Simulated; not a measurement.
Nudged elastic band run: F$_{4}$H$_{5}$O$_{2}$SiTa

Input file:

```yaml
crystal:
  periodic: [false, false, false]
  atoms:
    - { symbol: Ta, position_ang: [0.106206, -0.023032, 0.188043] }
    - { symbol: O, position_ang: [1.986173, 0.391758, 0.057931] }
    - { symbol: H, position_ang: [2.570684, 0.637937, 0.796662] }
    - { symbol: F, position_ang: [0.258889, 0.28013, 2.074428] }
    - { symbol: F, position_ang: [0.107639, -0.619781, -1.622267] }
    - { symbol: F, position_ang: [-0.747087, 1.609431, -0.170781] }
    - { symbol: F, position_ang: [-1.392756, -1.167946, 0.597457] }
    - { symbol: O, position_ang: [0.971217, -2.081914, 0.598298] }
    - { symbol: Si, position_ang: [0.062834, -3.538205, 0.918949] }
    - { symbol: H, position_ang: [1.130191, -4.589485, 1.019867] }
    - { symbol: H, position_ang: [-0.643576, -3.369424, 2.220435] }
    - { symbol: H, position_ang: [-0.850081, -3.832372, -0.224335] }
    - { symbol: H, position_ang: [1.908169, -2.182195, 0.343813] }
basis:
  gaussian: { orbitals: def2-SVP }
hamiltonian:
  xc: pbe
neb:
  order_check: false
  images: 9
  f_tol: 0.05
  max_iterations: 60
  final_atoms:
    - { symbol: Ta, position_ang: [-0.18863633, -0.26321367, 0.13353578] }
    - { symbol: O, position_ang: [2.08581382, -0.00746004, 0.35748893] }
    - { symbol: H, position_ang: [2.47640038, -0.02752297, 1.25160603] }
    - { symbol: F, position_ang: [0.08095352, 0.29188735, 1.94012052] }
    - { symbol: F, position_ang: [0.53333005, -0.6835659, -1.5827814] }
    - { symbol: F, position_ang: [-0.21040955, 1.57493057, -0.37903636] }
    - { symbol: F, position_ang: [-2.04999054, -0.39481625, -0.06917333] }
    - { symbol: O, position_ang: [-0.00982619, -2.11144098, 0.66688277] }
    - { symbol: Si, position_ang: [0.008831, -3.73725215, 1.09175472] }
    - { symbol: H, position_ang: [1.13979771, -4.42273429, 0.37400855] }
    - { symbol: H, position_ang: [0.21718137, -3.86532125, 2.57537063] }
    - { symbol: H, position_ang: [-1.29595379, -4.37196899, 0.70345887] }
    - { symbol: H, position_ang: [2.68101053, -0.46661942, -0.26473571] }
  initial_path:
    images:
      - { positions_ang: [[0.106206, -0.023032, 0.188043], [1.986173, 0.391758, 0.057931], [2.570684, 0.637937, 0.796662], [0.258889, 0.28013, 2.074428], [0.107639, -0.619781, -1.622267], [-0.747087, 1.609431, -0.170781], [-1.392756, -1.167946, 0.597457], [0.971217, -2.081914, 0.598298], [0.062834, -3.538205, 0.918949], [1.130191, -4.589485, 1.019867], [-0.643576, -3.369424, 2.220435], [-0.850081, -3.832372, -0.224335], [1.908169, -2.182195, 0.343813]] }
      - { positions_ang: [[0.08364144, -0.02574751, 0.13326452], [2.06111505, 0.31657524, 0.04824528], [2.59168866, 0.41664375, 0.80490776], [0.18985948, 0.23544696, 2.02759182], [0.1007162, -0.52181159, -1.70020278], [-0.79852251, 1.60975833, -0.17801184], [-1.30159145, -1.27975725, 0.46948301], [0.91962622, -2.03044862, 0.71972343], [0.06661296, -3.5065137, 0.96226372], [1.10411134, -4.52078769, 0.89623554], [-0.5338684, -3.47459528, 2.27432718], [-0.92189235, -3.73616888, -0.08868734], [1.90700538, -1.96769176, 0.42935969]] }
      - { positions_ang: [[0.06107687, -0.02846302, 0.07848604], [2.1360571, 0.24139248, 0.03855956], [2.61269331, 0.1953505, 0.81315352], [0.12082995, 0.19076393, 1.98075564], [0.09379339, -0.42384217, -1.77813856], [-0.84995803, 1.61008566, -0.18524267], [-1.21042691, -1.39156851, 0.34150902], [0.86803545, -1.97898323, 0.84114887], [0.07039191, -3.47482241, 1.00557845], [1.07803169, -4.45209038, 0.77260408], [-0.4241608, -3.57976657, 2.32821936], [-0.99370371, -3.63996576, 0.04696031], [1.90584177, -1.75318853, 0.51490638]] }
      - { positions_ang: [[0.03851231, -0.03117853, 0.02370756], [2.21099916, 0.16620972, 0.02887384], [2.63369797, -0.02594274, 0.82139928], [0.05180043, 0.14608089, 1.93391946], [0.08687059, -0.32587276, -1.85607434], [-0.90139354, 1.61041299, -0.19247351], [-1.11926236, -1.50337976, 0.21353502], [0.81644467, -1.92751785, 0.9625743], [0.07417087, -3.44313111, 1.04889317], [1.05195203, -4.38339306, 0.64897262], [-0.3144532, -3.68493785, 2.38211155], [-1.06551506, -3.54376264, 0.18260797], [1.90467815, -1.53868529, 0.60045307]] }
      - { positions_ang: [[0.01594774, -0.03389405, -0.03107092], [2.28594121, 0.09102696, 0.01918812], [2.65470262, -0.24723599, 0.82964504], [-0.0172291, 0.10139786, 1.88708329], [0.07994779, -0.22790335, -1.93401012], [-0.95282905, 1.61074032, -0.19970435], [-1.02809782, -1.61519102, 0.08556103], [0.76485389, -1.87605247, 1.08399974], [0.07794982, -3.41143981, 1.09220789], [1.02587237, -4.31469575, 0.52534116], [-0.20474559, -3.79010913, 2.43600373], [-1.13732641, -3.44755952, 0.31825563], [1.90351454, -1.32418205, 0.68599977]] }
      - { positions_ang: [[-0.00661682, -0.03660956, -0.0858494], [2.36088326, 0.01584421, 0.0095024], [2.67570728, -0.46852924, 0.8378908], [-0.08625862, 0.05671482, 1.84024711], [0.07302498, -0.12993394, -2.0119459], [-1.00426457, 1.61106764, -0.20693519], [-0.93693327, -1.72700227, -0.04241296], [0.71326311, -1.82458708, 1.20542517], [0.08172878, -3.37974851, 1.13552262], [0.99979271, -4.24599844, 0.4017097], [-0.09503799, -3.89528042, 2.48989591], [-1.20913777, -3.35135639, 0.45390328], [1.90235092, -1.10967882, 0.77154646]] }
      - { positions_ang: [[-0.04302072, -0.08193038, -0.04197236], [2.30586937, 0.01118336, 0.07909971], [2.6358459, -0.38032799, 0.92063385], [-0.0528162, 0.10374933, 1.86022179], [0.165086, -0.24066033, -1.926113], [-0.84549356, 1.60384023, -0.24135542], [-1.15954473, -1.46056507, -0.04776503], [0.56864525, -1.88195786, 1.09771669], [0.06714922, -3.45124924, 1.12676904], [1.02779371, -4.28134561, 0.39616947], [-0.03259412, -3.88928858, 2.50699085], [-1.22650097, -3.55547891, 0.5038144], [2.05808284, -0.98106694, 0.56429002]] }
      - { positions_ang: [[-0.07942462, -0.1272512, 0.00190468], [2.25085549, 0.00652251, 0.14869701], [2.59598452, -0.29212673, 1.00337689], [-0.01937377, 0.15078383, 1.88019647], [0.25714701, -0.35138672, -1.8402801], [-0.68672256, 1.59661282, -0.27577566], [-1.38215618, -1.19412787, -0.05311711], [0.42402739, -1.93932864, 0.99000821], [0.05256967, -3.52274997, 1.11801546], [1.05579471, -4.31669278, 0.39062924], [0.02984975, -3.88329675, 2.5240858], [-1.24386418, -3.75960143, 0.55372552], [2.21381476, -0.85245506, 0.35703359]] }
      - { positions_ang: [[-0.11582852, -0.17257203, 0.04578171], [2.1958416, 0.00186166, 0.21829432], [2.55612314, -0.20392548, 1.08611994], [0.01406866, 0.19781834, 1.90017115], [0.34920802, -0.46211311, -1.7544472], [-0.52795155, 1.5893854, -0.31019589], [-1.60476763, -0.92769066, -0.05846918], [0.27940953, -1.99669942, 0.88229973], [0.03799011, -3.59425069, 1.10926188], [1.08379571, -4.35203995, 0.38508901], [0.09229363, -3.87730492, 2.54118074], [-1.26122738, -3.96372395, 0.60363663], [2.36954669, -0.72384318, 0.14977716]] }
      - { positions_ang: [[-0.15223242, -0.21789285, 0.08965875], [2.14082771, -0.00279919, 0.28789162], [2.51626176, -0.11572422, 1.16886299], [0.04751109, 0.24485284, 1.92014583], [0.44126904, -0.5728395, -1.6686143], [-0.36918055, 1.58215799, -0.34461613], [-1.82737909, -0.66125346, -0.06382125], [0.13479167, -2.0540702, 0.77459125], [0.02341056, -3.66575142, 1.1005083], [1.11179671, -4.38738712, 0.37954878], [0.1547375, -3.87131308, 2.55827568], [-1.27859059, -4.16784647, 0.65354775], [2.52527861, -0.5952313, -0.05747928]] }
      - { positions_ang: [[-0.18863633, -0.26321367, 0.13353578], [2.08581382, -0.00746004, 0.35748893], [2.47640038, -0.02752297, 1.25160603], [0.08095352, 0.29188735, 1.94012052], [0.53333005, -0.6835659, -1.5827814], [-0.21040955, 1.57493057, -0.37903636], [-2.04999054, -0.39481625, -0.06917333], [-0.00982619, -2.11144098, 0.66688277], [0.008831, -3.73725215, 1.09175472], [1.13979771, -4.42273429, 0.37400855], [0.21718137, -3.86532125, 2.57537063], [-1.29595379, -4.37196899, 0.70345887], [2.68101053, -0.46661942, -0.26473571]] }
```

Launched with:

```bash
$ dft run input.yaml --threads 4 --pin off --max-ram 5120MiB --backend cpu --events-out ev --progress --plain --runs-dir out
```

Output, in part (warnings, iteration lines, the closing report on the highest movable image, with atoms numbered from 0):

```
NEB end point (image 0): max|allowed force component| = 2.064e-2 eV/Å (the criterion of neb.relax_end_points is 1.000e-2)
NEB end point (image 10): max|allowed force component| = 1.559e-2 eV/Å (the criterion of neb.relax_end_points is 1.000e-2)
NEB iter   1: max|band force component| = 2.633e1 eV/Å  barrier→ = 6.2915 eV  barrier← = 6.5298 eV  Δτ_max = 0.2000 Å  (368 SCF iters)
NEB iter   2: max|band force component| = 3.354e0 eV/Å  barrier→ = 2.7054 eV  barrier← = 2.9437 eV  Δτ_max = 0.2000 Å  (355 SCF iters)
NEB iter   3: max|band force component| = 1.795e0 eV/Å  barrier→ = 1.5020 eV  barrier← = 1.7403 eV  Δτ_max = 0.1992 Å  (320 SCF iters)
NEB iter   4: max|band force component| = 7.996e-1 eV/Å  barrier→ = 0.8530 eV  barrier← = 1.0913 eV  Δτ_max = 0.1950 Å  (315 SCF iters)
NEB iter   5: max|band force component| = 1.514e0 eV/Å  barrier→ = 0.6635 eV  barrier← = 0.9019 eV  Δτ_max = 0.0996 Å  (310 SCF iters)
NEB iter   6: max|band force component| = 5.726e-1 eV/Å  barrier→ = 0.5464 eV  barrier← = 0.7848 eV  Δτ_max = 0.1773 Å  (299 SCF iters)
NEB iter   7: max|band force component| = 4.002e-1 eV/Å  barrier→ = 0.4918 eV  barrier← = 0.7301 eV  CI = image 5  Δτ_max = 0.1966 Å  (309 SCF iters)
NEB iter   8: max|band force component| = 4.060e-1 eV/Å  barrier→ = 0.4256 eV  barrier← = 0.6639 eV  CI = image 5  Δτ_max = 0.1966 Å  (299 SCF iters)
NEB iter   9: max|band force component| = 3.016e-1 eV/Å  barrier→ = 0.3975 eV  barrier← = 0.6358 eV  CI = image 5  Δτ_max = 0.1988 Å  (298 SCF iters)
NEB iter  10: max|band force component| = 1.969e-1 eV/Å  barrier→ = 0.4001 eV  barrier← = 0.6385 eV  CI = image 5  Δτ_max = 0.0958 Å  (309 SCF iters)
NEB iter  11: max|band force component| = 1.227e-1 eV/Å  barrier→ = 0.3933 eV  barrier← = 0.6317 eV  CI = image 5  Δτ_max = 0.0832 Å  (285 SCF iters)
NEB iter  12: max|band force component| = 1.231e-1 eV/Å  barrier→ = 0.3892 eV  barrier← = 0.6275 eV  CI = image 5  Δτ_max = 0.0415 Å  (281 SCF iters)
NEB iter  13: max|band force component| = 9.481e-2 eV/Å  barrier→ = 0.3877 eV  barrier← = 0.6260 eV  CI = image 5  Δτ_max = 0.0415 Å  (279 SCF iters)
NEB iter  14: max|band force component| = 7.590e-2 eV/Å  barrier→ = 0.3869 eV  barrier← = 0.6252 eV  CI = image 5  Δτ_max = 0.0415 Å  (278 SCF iters)
NEB iter  15: max|band force component| = 5.766e-2 eV/Å  barrier→ = 0.3862 eV  barrier← = 0.6245 eV  CI = image 5  Δτ_max = 0.0327 Å  (279 SCF iters)
NEB iter  16: max|band force component| = 4.282e-2 eV/Å  barrier→ = 0.3856 eV  barrier← = 0.6240 eV  CI = image 5  Δτ_max = 0.0000 Å  (578 SCF iters)
Total energy: -24450.55828425 eV, -898.5414437625 hartree
Atom 0 at    -0.059320    -0.072942     0.084139 Å, force     0.004832    -0.005412     0.007043 eV/Å
Atom 1 at     2.041599    -0.235091     0.254678 Å, force    -0.006280    -0.011711     0.008241 eV/Å
Atom 2 at     2.428916     0.225612     1.025330 Å, force     0.004684     0.007034    -0.006466 eV/Å
Atom 3 at     0.092656     0.561642     1.881190 Å, force    -0.001505     0.000532    -0.001080 eV/Å
Atom 4 at     0.200728    -0.576848    -1.725502 Å, force    -0.001815    -0.001863    -0.005265 eV/Å
Atom 5 at    -0.371691     1.698398    -0.471446 Å, force    -0.000040     0.004716    -0.002250 eV/Å
Atom 6 at    -1.774514    -0.807733     0.302521 Å, force     0.000358    -0.000398    -0.001059 eV/Å
Atom 7 at     0.648941    -2.008741     0.660924 Å, force     0.008279     0.030418     0.005165 eV/Å
Atom 8 at     0.229641    -3.626390     0.987426 Å, force    -0.004998    -0.022842     0.000483 eV/Å
Atom 9 at     1.355206    -4.500344     0.515836 Å, force     0.000355     0.001270    -0.001198 eV/Å
Atom 10 at     0.036433    -3.797604     2.466664 Å, force     0.000215    -0.001295    -0.002093 eV/Å
Atom 11 at    -1.037564    -3.947296     0.254795 Å, force     0.000737     0.000960    -0.000477 eV/Å
Atom 12 at     1.677470    -1.397759     0.561945 Å, force    -0.004823    -0.001410    -0.001044 eV/Å
Dipole moment:     0.394470    -0.397050     0.361187 e Å
```

The run converged. A vibrational analysis at the climbing image gives one clearly imaginary mode, 816i cm⁻¹, and a faint second one (31i cm⁻¹) that may be numerical noise or a soft torsion: probably a first-order saddle point. The orbitals stay closed-shell, which can raise the energy where a bond breaks towards radicals; this wasn't checked here.

Final band (atoms are numbered from 1 in the order of the input):

```json
{"image": "0", "path coordinate (Å)": "0.00", "energy (kJ/mol)": "0.0", "O8–H13 (Å)": "0.98", "O2–H13 (Å)": "2.59"}
{"image": "1", "path coordinate (Å)": "0.45", "energy (kJ/mol)": "1.3", "O8–H13 (Å)": "0.98", "O2–H13 (Å)": "2.48"}
{"image": "2", "path coordinate (Å)": "0.91", "energy (kJ/mol)": "3.9", "O8–H13 (Å)": "0.98", "O2–H13 (Å)": "2.35"}
{"image": "3", "path coordinate (Å)": "1.36", "energy (kJ/mol)": "6.9", "O8–H13 (Å)": "0.98", "O2–H13 (Å)": "2.15"}
{"image": "4", "path coordinate (Å)": "1.82", "energy (kJ/mol)": "14.6", "O8–H13 (Å)": "1.00", "O2–H13 (Å)": "1.77"}
{"image": "5", "path coordinate (Å)": "2.27", "energy (kJ/mol)": "37.2", "O8–H13 (Å)": "1.20", "O2–H13 (Å)": "1.26"}
{"image": "6", "path coordinate (Å)": "2.84", "energy (kJ/mol)": "-0.8", "O8–H13 (Å)": "1.77", "O2–H13 (Å)": "1.00"}
{"image": "7", "path coordinate (Å)": "3.41", "energy (kJ/mol)": "-15.5", "O8–H13 (Å)": "2.29", "O2–H13 (Å)": "0.98"}
{"image": "8", "path coordinate (Å)": "3.97", "energy (kJ/mol)": "-20.2", "O8–H13 (Å)": "2.79", "O2–H13 (Å)": "0.98"}
{"image": "9", "path coordinate (Å)": "4.54", "energy (kJ/mol)": "-22.6", "O8–H13 (Å)": "3.15", "O2–H13 (Å)": "0.98"}
{"image": "10", "path coordinate (Å)": "5.10", "energy (kJ/mol)": "-23.0", "O8–H13 (Å)": "3.29", "O2–H13 (Å)": "0.98"}
```

The run took 6.8 min on 4 threads of Arm Neoverse V2, with other jobs on the host, peak memory 0.26 GiB.
